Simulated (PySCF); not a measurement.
Am⁷⁸⁺: ionisation energy

Am⁷⁸⁺ [Ne] 3s2 3p5 (2P) → Am⁷⁹⁺ [Ne] 3s2 3p4 (3P), as a difference of total energies. Computed with PySCF 2.14 in an even-tempered Gaussian basis (16 s from 27 bohr⁻², ratio 2.5; 13 p from 36 bohr⁻², ratio 2.5; 4 d from 140 bohr⁻², ratio 2.7; 4 f from 210 bohr⁻², ratio 2.7), with the spin-free X2C one-electron Hamiltonian (Gaussian nucleus). Correlated levels: outer shells: 1s2 frozen; virtual orbitals above 40 to 60 times the deepest correlated orbital energy dropped. The calculations carry no spin-orbit coupling.

| method | ionisation energy (eV) |
| --- | --- |
| UHF | 11007.6 |
| MP2 (outer shells) | 11009.0 |
| SCS-MP2 (outer shells) | 11008.9 |
| CCSD (outer shells) | 11009.0 |
| CCSD(T) (outer shells) | 11009.0 |

Spin-orbit coupling is strong in these open shells (close to jj coupling). The scalar numbers leave it out and a first-order estimate fails, so it can dominate the gap to the real levels.

Breit and QED terms and the two-electron picture change are absent.

For comparison: 10650 ± 120 eV (theoretical estimate listed by NIST; NIST Atomic Spectra Database, ionization energies).
